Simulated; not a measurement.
Species: neutral livermorium. Configuration: [Rn] 5f14 6d10 7s2 7p3.5 6f0.5 (fractional occupations, a model configuration). Calculated with a radial shooting solver on a logarithmic mesh with Libxc functionals: Dirac Kohn-Sham, PBE, spin-unpolarised, spherical densities, finite nucleus; open shells fill j = l - 1/2 first; Fermi nuclear charge, rms radius 6.12 fm (estimated from 0.836 A^(1/3) + 0.57 fm).

Unscreened Slater integrals over Kohn-Sham orbitals (cm^-1). Large and small components are both included.

integral           value
F0(6f5/2,6f5/2)   7444.5
F2(6f5/2,6f5/2)   4659.0
F4(6f5/2,6f5/2)   3290.3
F0(6f5/2,7p3/2)   8766.0
F2(6f5/2,7p3/2)   223.47
G2(6f5/2,7p3/2)   3.1218
G4(6f5/2,7p3/2)   1.9736
F0(6f5/2,7p1/2)   8766.2
G2(6f5/2,7p1/2)  0.68832
F0(6f5/2,7s1/2)   8766.2
G3(6f5/2,7s1/2)  0.24895
F0(7p3/2,7p3/2)    60748
F2(7p3/2,7p3/2)    32646
F0(7p3/2,7p1/2)    69263
G2(7p3/2,7p1/2)    29435
F0(7p3/2,7s1/2)    72237
G1(7p3/2,7s1/2)    28536
F0(7p1/2,7p1/2)    84836
F0(7p1/2,7s1/2)    91401
G1(7p1/2,7s1/2)    61305
F0(7s1/2,7s1/2)   100170

The run behind this took 0.66 s on one thread of Arm Neoverse V2. The host was shared, so the time is rough.
